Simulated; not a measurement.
Reactions of `[OH][Al]([OH])[F]`.

Isolated molecules relaxed with PBE0-D4/def2-TZVP; ΔE leaves out vibrations. CCSD(T)/CBS adds triple-zeta CCSD(T) − MP2 to the extrapolated MP2 energy (def2 sets, frozen cores). This one scheme is used for every species. For Br, Ga, Mg, Se outer-core shells are correlated without core-valence functions, which leaves a few kJ/mol of doubt a bond. Scalar relativity is left out up to krypton. One conformer a species, not always the lowest. Close contacts that the SMILES don't draw, and that count in the energies: Se···Al 2.74 Å in `[OH][Al]([F])[CH2][SeH]`.

(1) Order these by ΔE at CCSD(T)/CBS, lowest first. (Estimate.)
A. `[OH][Al]([OH])[F]` + `CO[Si](N)(F)F` → `C[O][Al]([OH])[F]` + `N[Si](O)(F)F`
B. `[OH][Al]([OH])[F]` + `CS[CH2][ZnH]` → `[OH][Al]([F])[ZnH]` + `CSCO`
C. `[OH][Al]([OH])[F]` + `OC[SeH]` → `[OH][Al]([F])[CH2][SeH]` + hydrogen peroxide
D. `[OH][Al]([OH])[F]` + `CCC(C)N` → `C[CH2][Al]([OH])[OH]` + `CC(N)F`
E. `[OH][Al]([OH])[F]` + `C[O][Mg][Br]` → `[OH][Al]([F])[Br]` + `C[O][Mg][OH]`
F. `[OH][Al]([OH])[F]` + `C=CC(C)CC` → `C=[CH][Al]([OH])[OH]` + `CCC(C)F`
G. `[OH][Al]([OH])[F]` + `C=C=CN` → `[OH][AlH][OH]` + `NC=C=CF`
H. `[OH][Al]([OH])[F]` + `C[NH][Ga]([F])[F]` → `C[NH][Al]([OH])[OH]` + `[F][Ga]([F])[F]`

Largest T1 diagnostic: 0.015, for `[OH][Al]([F])[ZnH]`.

Answers

(1) A (+5.1 kJ/mol), E (+66.7 kJ/mol), H (+81.8 kJ/mol), B (+155.1 kJ/mol), D (+194.8 kJ/mol), F (+211.3 kJ/mol), G (+265.8 kJ/mol), C (+375.2 kJ/mol).

Wall times of runs on species here (4 to 18 atoms): PBE0-D4/def2-TZVP relaxation (25 runs), 2.6 to 63 s each on 2 to 4 threads, plus one NVIDIA H100 GPU for one of the runs; PBE0-D4/def2-TZVP vibrational analysis (22 runs), 4 s to 4 min each on 2 to 4 threads. They ran on various AMD EPYC, Arm Neoverse and Intel Xeon processors (where recorded). Some hosts and some GPUs were shared, and the program was a development build.
